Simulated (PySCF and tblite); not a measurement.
Results of a calculation; reference values are marked as such.
C12H10, numbered as in [CH2:1]=[CH:2][c:3]1[cH:4][cH:5][c:6]2[c:7]([cH:8]1)[CH:9]=[CH:10][C:11]2=[CH2:12].

Search: ETKDG and KDG, MMFF94s, GFN2-xTB, 60 starts; geometries at GFN2-xTB. Energies: PBE0-D3(BJ)/6-31G*, with GFN2-xTB thermal terms (modes under about 100 cm⁻¹ blended into free rotors). Symmetry numbers and mirror images are counted. Conformers within 3 kcal/mol (GFN2-xTB free energy) were kept, 10 at most. GIAO shieldings: PBE0/6-31G*. Shifts are against TMS (¹H), TMS (¹³C) at the same level; of two unlike H on one atom, a is the less shielded. Programs: PySCF with density fitting and tblite.

Q: What shifts does this protocol give at 298.15 K under fast conformational exchange?

A: ¹H: 7.55 (H5, 1H), 7.32 (H8, 1H), 7.22 (H4, 1H), 6.75 (H9, 1H), 6.70 (H2, 1H), 6.33 (H10, 1H), 6.08 (H12a, 1H), 5.97 (H1a, 1H), 5.74 (H12b, 1H), 5.35 (H1b, 1H) ppm. ¹³C: 142.0 (C11), 138.6 (C7), 132.2 (C2), 130.1 (C3), 130.1 (C6), 129.2 (C9), 126.2 (C10), 119.4 (C4), 115.4 (C5), 114.4 (C8), 113.6 (C12), 108.4 (C1) ppm.

Q: How do the conformers differ?

A: Torsions listed: C1–C2–C3–C4. The 5-ring runs over atoms 6–7–9–10–11.
```csv
conformer,shape,weight %
1,5-ring flat; 179°,55.0
2,5-ring flat; 3°,45.0
```

```
signal      1      2  average
   H1a   5.98   5.96     5.97
   H1b   5.35   5.35     5.35
    H2   6.70   6.70     6.70
    H4   6.88   7.65     7.22
    H5   7.52   7.59     7.55
    H8   7.65   6.90     7.32
    H9   6.78   6.71     6.75
   H10   6.35   6.30     6.33
  H12a   6.06   6.10     6.08
  H12b   5.72   5.75     5.74
    C1  108.4  108.5    108.4
    C2  132.1  132.2    132.2
    C3  130.2  130.1    130.1
    C4  123.1  114.8    119.4
    C5  115.5  115.4    115.4
    C6  130.3  129.9    130.1
    C7  138.5  138.8    138.6
    C8  110.8  118.8    114.4
    C9  129.3  129.0    129.2
   C10  126.4  126.0    126.2
   C11  142.0  142.1    142.0
   C12  113.4  114.0    113.6
```

Q: Which signal moves most, for its nucleus, between 180 and 400 K through the change of populations alone?

A: H4: 7.18 ppm at 180 K, 7.20 ppm at 230 K, 7.22 ppm at 298.15 K, 7.23 ppm at 330 K, 7.24 ppm at 400 K.

Shifts are unscaled: against experiment ¹³C can be off by 15 ppm or more and ¹H by 0.8 ppm.

Time and hardware: the calculation behind this (22 atoms in its input) took 5 min of wall time on one thread of Intel Xeon at 2.5 GHz. The host was shared with other jobs.
